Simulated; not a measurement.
One composition, many first guesses: Hydrogen selenide, drawn as [SeH2]. Multiplicity 1 throughout.

Atoms are numbered as in this geometry, which each start damages in one way:

```xyz
3

Se     0.0062     0.6689     0.0228
H     -1.0323    -0.3209    -0.0026
H      1.0261    -0.3479    -0.0202
```
Charge 0, spin multiplicity 1.

Method: frozen-core CCSD(T)/def2-TZVP, restricted.

```tsv
	start	first stationary point	final structure	point group	ΔE (kcal/mol)
A	every atom displaced at random, sigma 0.40 A	minimum	same bonds	C2v	0.0
B	bond Se1-H2 stretched by 1.4 A	minimum	same bonds	C2v	0.0
C	every atom displaced at random, sigma 0.10 A	minimum	same bonds	C2v	0.0
D	every atom displaced at random, sigma 0.20 A	minimum	same bonds	C2v	0.0
E	every atom displaced at random, sigma 0.30 A	minimum	same bonds	C2v	0.0
```

ΔE is the electronic energy of the final structure above the lowest one found. Bonds are judged by distance (1.2 times the sum of covalent radii, 1.32 for bridging hydrogen, 1.5 where pieces are held stiffly; atoms across a flat four-ring of two O, N, S or halogen bridges, and doubly bridged s-block atoms, are not joined). A few starts can't show that the lowest structure is among them.
